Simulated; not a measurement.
Cl2+, 15 electrons, occupied as [Ne] 3s2 3p3. All-electron calculation, Dirac Kohn-Sham, PBEsol, spin-unpolarised, spherical densities, point nucleus; open shells fill j = l - 1/2 first. Program: a radial shooting solver on a logarithmic mesh with Libxc functionals.

Normalised radial functions P(r) = r R(r) (large component), r in bohr:

```
   r/bohr * 3s1/2, o 3p1/2, + 3p3/2 (the largest magnitude, 0.923, reaches the edge; | marks zero, & curves that meet)
  0.01099                             &   *
  0.01239                             &   *
  0.01397                             &   *
  0.01575                             &    *
  0.01775                             &    *
  0.01986                             +o   *
  0.02239                             |&    *
  0.02525                             |&    *
  0.02846                             |&     *
  0.03209                             |&     *
  0.03618                             |&     *
   0.0408                             | &    *
    0.046                             | &    *
  0.05186                             |  &   *
  0.05848                             |  &   *
  0.06593                             |   &  *
  0.07375                             |   & *
  0.08315                             |    &
  0.09375                             |   * &
   0.1057                             | *    &
   0.1192                             *       &
   0.1344                           * |        &
   0.1515                         *   |         &
   0.1708                       *     |          &
   0.1926                    *        |          &
   0.2172                  *          |           &
   0.2429                 *           |           &
   0.2739                *            |           &
   0.3088               *             |          &
   0.3482                *            |         &
   0.3925                  *          |       &
   0.4426                     *       |    &
    0.499                         *   | &
   0.5626                           & |*
   0.6344                       &     |     *
   0.7153                  &          |           *
   0.8064              &              |                *
    0.902           &                 |                    *
    1.017       o+                    |                        *
    1.147     &                       |                          *
    1.293    &                        |                          *
    1.458    &                        |                         *
    1.644      &                      |                      *
    1.853        &                    |                   *
    2.089           &                 |               *
    2.356               &             |           *
    2.656                  &          |       *
    2.971                     &       |    *
     3.35                        &    |  *
    3.777                          &  | *
    4.258                           & |*
    4.801                            &*
    5.413                             &
```

3s1/2: eigenvalue -44.798 eV, 2 radial nodes at r = 0.121, 0.553 bohr, <r> = 1.44 bohr, 90 % of the charge inside 2.15 bohr. 3p1/2: eigenvalue -31.719 eV, 1 radial node at r = 0.524 bohr, <r> = 1.60 bohr, 90 % of the charge inside 2.44 bohr. 3p3/2: eigenvalue -31.556 eV, 1 radial node at r = 0.527 bohr, <r> = 1.60 bohr, 90 % of the charge inside 2.45 bohr.

The run behind this needed 0.06 s on one thread (processor not recorded).
